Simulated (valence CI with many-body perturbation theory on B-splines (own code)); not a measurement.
**Ts XXXVII: electric-dipole lines**

Method: configuration interaction combined with many-body perturbation theory (CI+MBPT): three valence electrons over a frozen Dirac-Fock core [Xe] 4f14 5d10, radial functions for each j: 7 s, 7 p, 7 d, 7 f, 4 g, 2 h, with the one-electron correlation potential Σ1 (screened to all orders), the two-electron term Σ2, the three-electron term Σ3, Breit, model QED; selected single and double excitations, second order for the rest, scaled by the run's own slope (own B-spline code, finite nucleus).

The last digits are not significant, and no measured levels were compared; by estimate large intervals hold to a few tenths of a per cent, small ones and those within an open d or f shell to about a per cent. Excitations out of the core, of the other parity, are not computed and may begin above about 180 eV (a cautious bound); beyond it only levels of the ground parity were kept, without lifetimes. The start configuration was taken from a lighter ion of the sequence.

Lines 151 to 200 of 586 in falling wavelength, among levels below 1453200 cm⁻¹, chosen from the strongest by gf and those to the six lowest levels. Wavelengths and rates use the calculated energies. Electric multipoles are in the length gauge, E1 and E2 with the static RPA response of the core. Weak lines are less certain than strong ones. Lines between different terms over intervals too small for the method are left out, as are lines whose strength nearly cancels.

Levels are named by their leading jj configuration (3d3/2^4 stands for four electrons in 3d with j = 3/2), which in mixed levels can hold well under half, so a name can repeat and another be missing. Letters in brackets count levels of one name in rising energy.

```csv
λ vac (Å),Upper,Lower,A (s⁻¹),S (a.u.) with core polarisation,S without
210.6,(5f7/2^2 6p1/2) J=3/2,(5f7/2^2 6s) J=5/2,1.90e+10,3.50e-01,5.20e-01
210.4,(5f5/2^2 6p1/2) J=7/2,(5f5/2^2 6s) J=9/2,1.65e+10,6.07e-01,9.02e-01
209.9,(5f5/2 5f7/2 6p1/2) J=5/2 [b],(5f5/2 5f7/2 6s) J=5/2 [b],9.88e+09,2.71e-01,4.01e-01
209.9,(5f5/2 5f7/2 6p1/2) J=5/2 [b],(5f5/2 5f7/2 6s) J=3/2 [a],7.21e+09,1.97e-01,2.93e-01
209.1,(5f5/2 5f7/2 6p1/2) J=7/2 [b],(5f5/2 5f7/2 6s) J=5/2 [a],5.67e+09,2.05e-01,3.04e-01
209.0,(5f5/2 5f7/2 6p1/2) J=11/2 [b],(5f5/2 5f7/2 6s) J=13/2,1.60e+10,8.65e-01,1.29e+00
208.9,(5f5/2 5f7/2 6p1/2) J=7/2 [b],(5f5/2 5f7/2 6s) J=9/2 [b],5.89e+09,2.12e-01,3.14e-01
208.8,(5f7/2^2 6p1/2) J=5/2,(5f7/2^2 6s) J=5/2,1.06e+10,2.86e-01,4.24e-01
208.8,(5f5/2 5f7/2 6p1/2) J=3/2 [b],(5f5/2 5f7/2 6s) J=3/2 [b],9.58e+09,1.72e-01,2.56e-01
208.1,(5f5/2^2 6p1/2) J=3/2,(5f5/2^2 6s) J=3/2,4.48e+09,7.97e-02,1.18e-01
207.4,(5f7/2^2 6p1/2) J=9/2,(5f7/2^2 6s) J=9/2,9.69e+09,4.27e-01,6.33e-01
207.4,(5f5/2 5f7/2 6p1/2) J=9/2 [b],(5f5/2 5f7/2 6s) J=7/2 [a],3.33e+09,1.46e-01,2.17e-01
206.5,(5f7/2^2 6p1/2) J=13/2,(5f7/2^2 6s) J=13/2,9.87e+09,6.01e-01,8.93e-01
205.9,(5f5/2 5f7/2 6p1/2) J=9/2 [b],(5f5/2 5f7/2 6s) J=9/2 [a],9.24e+07,3.98e-03,5.89e-03
205.7,(5f5/2^2 6p1/2) J=7/2,(5f5/2^2 6s) J=7/2,6.84e+09,2.35e-01,3.49e-01
205.6,(5f5/2 6p1/2^2) J=5/2,(5f5/2 6s 6p1/2) J=5/2 [b],1.71e+10,4.39e-01,6.56e-01
205.5,(5f5/2 5f7/2 6p1/2) J=3/2 [a],(5f5/2 5f7/2 6s) J=5/2 [a],1.72e+09,2.95e-02,4.36e-02
205.3,(5f5/2 6p1/2^2) J=5/2,(5f5/2 6s 6p1/2) J=3/2,1.13e+10,2.88e-01,4.29e-01
205.0,(5f5/2 5f7/2 6p1/2) J=7/2 [b],(5f5/2 5f7/2 6s) J=7/2 [a],7.03e+08,2.39e-02,3.55e-02
204.9,(5f5/2 5f7/2 6p1/2) J=9/2 [b],(5f5/2 5f7/2 6s) J=11/2 [a],5.57e+09,2.36e-01,3.51e-01
203.6,(5f7/2 6p1/2^2) J=7/2,(5f7/2 6s 6p1/2) J=7/2 [b],1.81e+10,6.03e-01,9.02e-01
203.6,(5f5/2 5f7/2 6p1/2) J=7/2 [b],(5f5/2 5f7/2 6s) J=9/2 [a],3.56e+09,1.18e-01,1.76e-01
203.4,(5f7/2 6p1/2^2) J=7/2,(5f7/2 6s 6p1/2) J=5/2,1.25e+10,4.17e-01,6.21e-01
203.0,(5f5/2 5f7/2 6p1/2) J=3/2 [b],(5f5/2 5f7/2 6s) J=5/2 [b],2.49e+09,4.11e-02,6.11e-02
202.9,(5f5/2 5f7/2 6p1/2) J=3/2 [b],(5f5/2 5f7/2 6s) J=3/2 [a],2.77e+09,4.57e-02,6.83e-02
202.8,(5f5/2 5f7/2 6p1/2) J=5/2 [b],(5f5/2 5f7/2 6s) J=7/2 [b],4.36e+08,1.08e-02,1.59e-02
202.1,(5f5/2 6p1/2^2) J=5/2,(5f5/2 6s 6p1/2) J=7/2,2.42e+10,5.93e-01,8.85e-01
202.0,(5f7/2^2 6p1/2) J=5/2,(5f7/2^2 6s) J=7/2,4.13e+07,1.01e-03,1.58e-03
201.4,(5f7/2 6p1/2^2) J=7/2,(5f7/2 6s 6p1/2) J=9/2,2.32e+10,7.50e-01,1.12e+00
200.7,(5f5/2 5f7/2 6p1/2) J=5/2 [b],(5f5/2 5f7/2 6s) J=5/2 [a],2.53e+08,6.05e-03,9.06e-03
200.6,(5f5/2 5f7/2 6p1/2) J=11/2 [b],(5f5/2 5f7/2 6s) J=9/2 [b],5.83e+07,2.79e-03,4.07e-03
197.8,(5f5/2 5f7/2 6p1/2) J=13/2,(5f5/2 5f7/2 6s) J=11/2 [a],4.00e+08,2.14e-02,3.17e-02
197.0,(5f5/2 5f7/2 6p1/2) J=5/2 [b],(5f5/2 5f7/2 6s) J=7/2 [a],1.70e+09,3.86e-02,5.76e-02
195.7,(5f5/2 5f7/2 6p1/2) J=11/2 [b],(5f5/2 5f7/2 6s) J=9/2 [a],2.47e+08,1.10e-02,1.64e-02
194.4,(5f5/2 5f7/2 6p1/2) J=3/2 [b],(5f5/2 5f7/2 6s) J=5/2 [a],5.91e+08,8.57e-03,1.29e-02
190.7,(5f5/2 6p1/2^2) J=5/2,(5f5/2 6s 6p1/2) J=5/2 [a],2.11e+09,4.33e-02,6.48e-02
190.4,(5f7/2 6s 6p1/2) J=7/2 [a],(5f5/2 6s^2) J=5/2,7.01e+07,1.91e-03,2.87e-03
190.0,(5f7/2 6p1/2^2) J=7/2,(5f7/2 6s 6p1/2) J=7/2 [a],1.53e+09,4.14e-02,6.19e-02
185.3,(5f7/2^2 6p1/2) J=11/2,(5f5/2 5f7/2 6s) J=11/2 [b],1.43e+08,5.39e-03,8.11e-03
182.8,(5f7/2^2 6p1/2) J=11/2,(5f5/2 5f7/2 6s) J=13/2,6.01e+07,2.18e-03,3.26e-03
182.2,(5f5/2 5f7/2 6p1/2) J=7/2 [a],(5f5/2^2 6s) J=5/2,2.07e+08,4.94e-03,7.38e-03
182.1,(5f7/2^2 6p1/2) J=13/2,(5f5/2 5f7/2 6s) J=11/2 [b],7.87e+07,3.28e-03,4.85e-03
180.6,(5f5/2 5f7/2 6p1/2) J=5/2 [a],(5f5/2^2 6s) J=5/2,8.62e+07,1.50e-03,2.23e-03
179.8,(5f5/2 5f7/2 6p1/2) J=3/2 [b],(5f5/2^2 6s) J=1/2,2.63e+08,3.02e-03,4.47e-03
179.7,(5f7/2^2 6p1/2) J=13/2,(5f5/2 5f7/2 6s) J=13/2,1.16e+08,4.66e-03,6.89e-03
178.6,(5f7/2 6s 6p1/2) J=5/2,(5f5/2 6s^2) J=5/2,1.08e+08,1.83e-03,2.77e-03
178.5,(5f5/2 5f7/2 6p1/2) J=11/2 [a],(5f5/2^2 6s) J=9/2,4.30e+08,1.45e-02,2.15e-02
178.5,(5f7/2 6s 6p1/2) J=7/2 [b],(5f5/2 6s^2) J=5/2,1.39e+08,3.12e-03,4.65e-03
178.4,(5f5/2 5f7/2 6p1/2) J=9/2 [a],(5f5/2^2 6s) J=9/2,9.51e+07,2.66e-03,4.00e-03
177.8,(5f7/2^2 6p1/2) J=3/2,(5f5/2 5f7/2 6s) J=3/2 [b],6.96e+07,7.72e-04,1.13e-03
```

Timing: the run behind this needed 1.7 min (wall time) on one thread of Intel Xeon at 2.3 GHz. The host was shared with other jobs, which can slow a run.
